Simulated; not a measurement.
Coulomb parameter of the 6d shell of the rutherfordium ion Rf2+ in the model configuration [Rn] 5f14 6d0.5 7s1.5, as a second difference U = [E(n + 0.25) + E(n - 0.25) - 2 E(n)] / (0.25)^2 with all orbitals relaxed. "Bare": the charge of the atom changes with n. "Screened": the 7s shell takes up the change at fixed total charge, which measures U(6d,6d) + U(7s,7s) - 2 U(6d,7s). Method: Dirac Kohn-Sham, LDA (Slater exchange, Perdew-Wang correlation), spin-unpolarised, spherical densities, point nucleus; open shells are shared between the two j in proportion to 2j + 1; computed with a radial shooting solver on a logarithmic mesh with Libxc functionals.

start: configuration [Rn] 5f14 6d0.5 7s1.5; E - E(n) (eV) 0.000
bare +0.25: configuration [Rn] 5f14 6d0.75 7s1.5; E - E(n) (eV) -4.216
bare -0.25: configuration [Rn] 5f14 6d0.25 7s1.5; E - E(n) (eV) 4.800
screened +0.25: configuration [Rn] 5f14 6d0.75 7s1.25; E - E(n) (eV) 0.576
screened -0.25: configuration [Rn] 5f14 6d0.25 7s1.75; E - E(n) (eV) -0.556

U(bare) = 9.353 eV, U(screened by 7s) = 0.329 eV.

Cost: 5 timed runs behind this took 0.33 to 0.36 s of wall time each (median 0.34 s), on one thread (processor not recorded).
